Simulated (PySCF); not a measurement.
Identify the unknown among the candidates.

All candidates are C6H7FO2.

| technique | computed result |
| --- | --- |
| Dipole | 4.08 D [PBE0/pcSseg-1] |
| NMR, other nuclei | isotropic shieldings of nuclei other than C and H, by class: -103 (1 O), 115 (1 O), 410 (1 F) ppm [GIAO PBE0/pcSseg-1] |
| 13C NMR | chemical shifts (computed TMS as zero) by class: 173.8 (1 C), 79.9 (1 C), 60.6 (1 C), 23.1 (1 C), 17.8 (2 C) ppm [GIAO PBE0/pcSseg-1] |
| Rotational structure | rotational constants A, B, C: 4.582, 0.844, 0.755 GHz [GFN2-xTB] |
| 1H NMR | chemical shifts (computed TMS as zero) by class: 5.60 (1 H), 5.17 (1 H), 2.30 (2 H), 2.07 (3 H) ppm [GIAO PBE0/pcSseg-1] |

Gas-phase values; electronic properties from PySCF, density fitting. Levels stand in brackets. One conformer (not necessarily the lowest) at the GFN2-xTB geometry, without solvent, vibrations or thermal averaging. NMR values are class means; diastereotopic atoms form classes of their own.

Question: Which candidate is it?
A. `O=C1CC=CO[C@@H]1CF`
B. `CC(=O)O[C@@H]1[C@H]2[C@@H](F)[C@@H]12`
C. `C=C/C=C(/OC)C(=O)F`

Answer: B. It is `CC(=O)O[C@@H]1[C@H]2[C@@H](F)[C@@H]12`. Numbering: `[CH3:1][C:2](=[O:3])[O:4][C@@H:5]1[C@H:6]2[C@@H:7]([F:8])[C@@H:9]12`. Its formula, C6H7FO2, gives 3 degrees of unsaturation: 2 rings and 1 π bond in the structure found. 6 carbons fall into 5 classes; from least to most shielded: ester carbonyl carbon [C2] (173.8 ppm), sp3 C–F carbon [C7] (79.9 ppm), ring sp3 carbon bound to oxygen [C5] (60.6 ppm), methyl carbon next to a carbonyl [C1] (23.1 ppm), sp3 carbon at a ring junction [C6/C9] (17.8 ppm, 2 C). Hydrogen classes from least to most shielded: 1 H on an sp3 carbon bound to oxygen, C5 (5.60 ppm), 1 H on an sp3 C–F carbon, C7 (5.17 ppm), 2 H on 2 like atoms (sp3 carbon at a ring junction), C6/C9 (2.30 ppm), 3 H on a methyl carbon next to a carbonyl, C1 (2.07 ppm). The other shieldings belong to: -103 ppm, ester carbonyl oxygen [O3]; 115 ppm, ester single-bonded oxygen [O4]; 410 ppm, alkyl fluorine [F8]. By its constants the optimised geometry is an asymmetric top.

The others, at the same levels:
- `O=C1CC=CO[C@@H]1CF` fails: it has 6 carbon classes against 5; its computed 13C shifts are 207.2 (1 C), 151.1 (1 C), 101.8 (1 C), 87.1 (1 C), 86.6 (1 C), 39.0 (1 C) ppm, 1H shifts are 6.68 (1 H), 5.90 (1 H), 4.96 (1 H), 4.95 (1 H), 4.68 (1 H), 3.26 (1 H), 2.88 (1 H) ppm and rotational constant A is 2.645 GHz (against 4.582 GHz).
- `C=C/C=C(/OC)C(=O)F` fails: it has 6 carbon classes against 5; its computed 13C shifts are 160.9 (1 C), 148.8 (1 C), 140.4 (1 C), 130.7 (1 C), 125.5 (1 C), 56.3 (1 C) ppm, 1H shifts are 7.63 (1 H), 6.03 (1 H), 5.76 (1 H), 5.67 (1 H), 3.79 (3 H) ppm and rotational constant A is 1.900 GHz (against 4.582 GHz).

Each candidate is one conformer, not necessarily the lowest. The conformers computed, where there is a choice (atom-mapped SMILES and torsion angles):
- `[CH3:1][C:2](=[O:3])[O:4][C@@H:5]1[C@H:6]2[C@@H:7]([F:8])[C@@H:9]12`: C1–C2–O4–C5 -179°, C2–O4–C5–C6 -143°
- `[O:1]=[C:2]1[CH2:3][CH:4]=[CH:5][O:6][C@@H:7]1[CH2:8][F:9]`: O6–C7–C8–F9 93°
- `[CH2:1]=[CH:2]/[CH:3]=[C:4](/[O:5][CH3:6])[C:7](=[O:8])[F:9]`: C1–C2–C3–C4 177°, C3–C4–O5–C6 -2°, C3–C4–C7–O8 178°

Run times: 5 timed runs behind this (inputs of 16 atoms) took 28 s to 1.7 min of wall time each (median 54 s), on one thread of Arm Neoverse N1 or Arm Neoverse V1 (where recorded). Some hosts were shared, so the times are rough.
